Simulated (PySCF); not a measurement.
Cartesian coordinates in Å; atom numbers follow the order of the lines, from 1:
```xyz
19

In    0.0211    0.0401   -1.3087
N    -0.0147   -0.0195    1.1774
C    -0.0366   -0.0634    2.3298
C    -0.0686   -0.1170    3.7773
H     0.7467    0.4921    4.1931
H     0.0518   -1.1557    4.1164
H    -1.0291    0.2710    4.1450
C     2.1981    0.0723   -1.4641
H     2.5066    0.1743   -2.5168
H     2.6388   -0.8573   -1.0728
H     2.6209    0.9229   -0.9076
C    -1.0909    1.9107   -1.4756
H    -1.1490    2.2305   -2.5283
H    -0.5986    2.7155   -0.9083
H    -2.1197    1.7962   -1.1015
C    -1.0416   -1.8505   -1.5541
H    -2.0416   -1.8047   -1.0962
H    -0.4838   -2.6823   -1.0970
H    -1.1724   -2.0819   -2.6233
```

Calculated, not measured (PySCF): geometry from PBE0-D3(BJ)/def2-SVP, shielding tensors at KT2/pcSseg-1 (def2-TZVP on In) (GIAO). A single conformation, one averaged value for each set of equivalent atoms, scalar relativity only through the core potential, no solvent model.

Shifts are taken against calculated references (same method and geometry level): 13C (σ = 183.22 ppm), 1H (σ = 31.18 ppm) against TMS; 15N (σ = 264.30 ppm) vs NH3.

| atoms | nucleus | count | δ (ppm) |
| --- | --- | --- | --- |
| H9/H10/H11/H13/H14/H15/H17/H18/H19 | 1H | 9 | ? |
| C4 | 13C | 1 | 1.7 |
| C3 | 13C | 1 | 111.4 |
| C8/C12/C16 | 13C | 3 | ? |
| N2 | 15N | 1 | 252.9 |
| H5/H6/H7 | 1H | 3 | 2.01 |

**Question.** Estimate the values marked ?.

**Answer.** 
- C8/C12/C16: -7.8 ppm, carbon bonded to In, 3 H
- H9/H10/H11/H13/H14/H15/H17/H18/H19: -0.28 ppm, hydrogen on a carbon bonded to In

In is described by an effective core potential, so it has no shielding of its own here; spin–orbit effects on the atoms bonded to it, which can be large, are absent, and the values of these neighbours are rough. Shifts are as computed, not scaled to solution data. Of 1309 compounds with measured shifts, 239 miss one by over three times the rms of a fit or turn the order of signals round; such compounds aren't used in these exercises. Experimental scales use liquid or dissolved standards, which lie at an offset from isolated NH3 (liquid NH3: subtract about 20 ppm). Unscaled 15N shifts of sp2 nitrogen come out 20 to 40 ppm too high even then.

The KT2/pcSseg-1 In:def2-TZVP NMR shielding run behind this (19 atoms in its input) took 53 s (wall time) on one thread of Arm Neoverse V1, with a peak memory of 1 GiB. The host was shared with other jobs, which can slow a run.
